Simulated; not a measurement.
A set of 12 reactions (redistribution), with CCSD(T)/CBS values in kJ/mol:

| reaction | ΔE |
| --- | --- |
| `[SiH3][CH2][SnH2][Cl]` + `FC1=C(S)[SiH2]1` → `[SiH3][CH2][SnH2][SH]` + `FC1=C(Cl)[SiH2]1` | 68.0 |
| `C[SiH2][SiH2]Br` + `B[SiH](C)Cl` → `C[SiH2][SiH](C)Cl` + `B[SiH2]Br` | 0.4 |
| `C[Si](C)(F)[SeH]` + `[BH2][GeH2][OH]` → `C[SiH](F)[SeH]` + `[BH2][GeH2][O]C` | 103.0 |
| `CO[As]([SiH3])OC` + `[SnH4]` → `CO[AsH][SiH3]` + `C[O][SnH3]` | -7.7 |
| `[NH2][W](=[O])(=[O])[Cl]` + `C[CH2][In]([Cl])[Cl]` → `[O]=[W](=[O])([Cl])[Cl]` + `C[CH2][In]([NH2])[Cl]` | 65.7 |
| `CC(=N)C[SeH]` + `CB(C)[SiH3]` → `CB(C)[SeH]` + `CC(=N)C[SiH3]` | -151.9 |
| `C[Si](C)(F)[SeH]` + `O[SiH2]S` → `C[Si](C)(F)S` + `O[SiH2][SeH]` | 3.3 |
| `O[Si]1(Cl)CO1` + `C[Si](C)([SiH3])Cl` → `C[Si]1(Cl)CO1` + `C[Si](O)([SiH3])Cl` | -3.7 |
| `CCB(S)S` + `N[SiH3]` → `NB(S)S` + `CC[SiH3]` | -40.0 |
| `N=C1OB1[SiH3]` + `B[Si](F)(F)F` → `B[Si](F)(F)[SiH3]` + `N=C1OB1F` | 46.5 |
| `NB(N)Cl` + `[SiH3][GeH2][CH2]S` → `NB(S)Cl` + `N[CH2][GeH2][SiH3]` | 70.2 |
| `C[Si](C)(F)[SeH]` + `N#[C][In]([F])[Cl]` → `[F][In]([Cl])[SeH]` + `C[Si](C)(F)C#N` | -73.5 |

Gas-phase electronic energies from the program, PBE0-D4/def2-TZVP geometries. CBS: MP2 limit from def2 TZ/QZ plus the TZ coupled-cluster correction, frozen cores. This one scheme is used for every species. DFT in def2-TZVPP. B3LYP here is the variant with VWN-RPA as its local correlation; programs differ in this. def2 core potentials past Kr. For As, Br, Ge, In, Se, Sn, W outer-core shells are correlated without core-valence functions, which leaves a few kJ/mol of doubt a bond. Scalar relativity is left out up to krypton. Each species was taken in one conformer, which may not be the lowest.

Q: Give the mean, mean absolute and largest difference (level minus CCSD(T)/CBS, kJ/mol) for: PBE-D4, r2SCAN-D4, PBE0-D4, B2PLYP, PBE, PBE0, B3LYP, HF/def2-TZVPP, SCS-MP2/def2-TZVPP, CCSD/def2-TZVPP, HF/def2-QZVPP, SCS-MP2/def2-QZVPP, HF/CBS(def2), CCSD/CBS(def2). (An estimate is asked.)

A: the program gave:
```
             level  mean  mean absolute  largest
            PBE-D4  -2.6            6.7    -26.2
         r2SCAN-D4  -1.1            3.5    -13.4
           PBE0-D4  -1.0            4.7    -17.6
            B2PLYP  -1.1            3.0      6.8
               PBE  -3.3            7.0    -24.6
              PBE0  -1.6            4.9    -16.2
             B3LYP  -1.8            6.0    -12.0
     HF/def2-TZVPP   1.9            7.0     29.0
SCS-MP2/def2-TZVPP   0.0            2.5     -7.6
   CCSD/def2-TZVPP   1.1            2.5      7.4
     HF/def2-QZVPP   2.0            7.3     27.2
SCS-MP2/def2-QZVPP  -0.2            2.0     -8.9
      HF/CBS(def2)   2.0            7.4     27.0
    CCSD/CBS(def2)   0.5            1.5      5.6
```

The largest T1 diagnostic in the set is 0.022, for `[O]=[W](=[O])([Cl])[Cl]` (customary mark 0.02).

CCSD(T)/CBS is a level of theory with its own doubt, and the functionals carry their triple-zeta basis error, so these figures describe this set and don't rank the functionals.

Wall times of runs on species here (5 to 15 atoms): PBE-D4/def2-TZVPP single point (46 runs), 0.65 to 18 s each on 2 to 4 threads, plus one NVIDIA H100 GPU for 5 of the runs; PBE0-D4/def2-TZVPP single point (46 runs), 0.6 to 23 s each on 2 to 4 threads, plus one NVIDIA H100 GPU for 5 of the runs; MP2/def2-QZVPP single point (42 runs), 3.1 to 54 s each on 2 to 4 threads, plus one NVIDIA H100 GPU for 7 of the runs; CCSD(T)/def2-QZVPP single point (4 runs), 3.9 to 49 s each on 2 to 4 threads, plus one NVIDIA H100 GPU for 3 of the runs; CCSD(T)/def2-TZVPP single point (46 runs), 2.4 s to 5.8 min each on 2 to 4 threads, plus one NVIDIA H100 GPU for 9 of the runs; PBE0-D4/def2-TZVP vibrational analysis (36 runs), 15 s to 13 min each on 2 to 4 threads, plus one NVIDIA H100 GPU for 3 of the runs. They ran on various AMD EPYC, Arm Neoverse and Intel Xeon processors (where recorded). Some hosts and some GPUs were shared, and the program was a development build.
